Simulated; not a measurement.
Results of a calculation; reference values are marked as such.
All-electron atom: Lr4+ in [Rn] 5f13.

Level of theory: scalar-relativistic Kohn-Sham, PBE, spin-polarised, spherical densities, point nucleus; open shells are filled with parallel spins first (spin-orbit coupling, left out, can overturn this in heavy ions) (a radial shooting solver on a logarithmic mesh with Libxc functionals).

Energy parts (hartree):
| part | energy |
|---|---|
| total | -37546.0283 |
| kinetic | 47048.4603 |
| electron-nucleus | -97570.0574 |
| Hartree | 13556.8917 |
| exchange-correlation | -581.3229 |

Orbitals (lengths in bohr, moments of r in powers of bohr; <r^-3> diverges for s and p1/2; r(max) is where P^2 peaks):
orbital,occ.,eigenvalue (hartree),<r>,<r^-3>,<r^4>,r(max)
1s up,1,-5673.940,0.01138,-,1.031e-07,0.006451
1s down,1,-5673.940,0.01138,-,1.031e-07,0.006451
2s up,1,-1111.482,0.04776,-,0.00001329,0.04001
2s down,1,-1111.481,0.04776,-,0.00001329,0.04001
2p up,3,-877.2680,0.04634,78270,0.00001404,0.03566
2p down,3,-877.2677,0.04634,78270,0.00001404,0.03566
3s up,1,-291.5172,0.1238,-,0.0004691,0.1145
3s down,1,-291.5108,0.1238,-,0.0004691,0.1145
3p up,3,-228.2177,0.1312,19870,0.0006260,0.1206
3p down,3,-228.2108,0.1312,19870,0.0006260,0.1206
3d up,5,-183.4505,0.1202,1955,0.0004932,0.09922
3d down,5,-183.4450,0.1202,1955,0.0004931,0.09922
4s up,1,-80.15603,0.2653,-,0.008988,0.2538
4s down,1,-80.15199,0.2653,-,0.008988,0.2538
4p up,3,-59.62617,0.2917,5542,0.01350,0.2777
4p down,3,-59.62292,0.2917,5542,0.01350,0.2777
4d up,5,-42.56205,0.3012,507.6,0.01650,0.2801
4d down,5,-42.55834,0.3012,507.6,0.01650,0.2801
4f up,7,-25.64497,0.2897,117.9,0.01620,0.2385
4f down,7,-25.63896,0.2897,117.9,0.01619,0.2385
5s up,1,-20.02475,0.5342,-,0.1417,0.5133
5s down,1,-20.00684,0.5341,-,0.1415,0.5132
5p up,3,-13.39206,0.6100,1468,0.2472,0.5788
5p down,3,-13.36954,0.6098,1470,0.2469,0.5787
5d up,5,-7.45640,0.7004,114.2,0.4626,0.6426
5d down,5,-7.43127,0.7003,114.3,0.4626,0.6424
5f up,7,-2.03747,0.9501,15.53,2.194,0.7578
5f down,6,-2.01374,0.9525,15.48,2.230,0.7577
6s up,1,-4.18635,1.153,-,3.132,1.063
6s down,1,-4.16661,1.155,-,3.150,1.063
6p up,3,-2.59826,1.441,240.9,7.896,1.293
6p down,3,-2.58492,1.444,239.1,7.971,1.295

The highest occupied level is 5f down at -54.797 eV. Spin moment in Bohr magnetons: 1. The density falls to 0.001 e/bohr^3 at r = 3.07 bohr.

The run behind this took 0.41 s of wall time on one thread (processor not recorded).
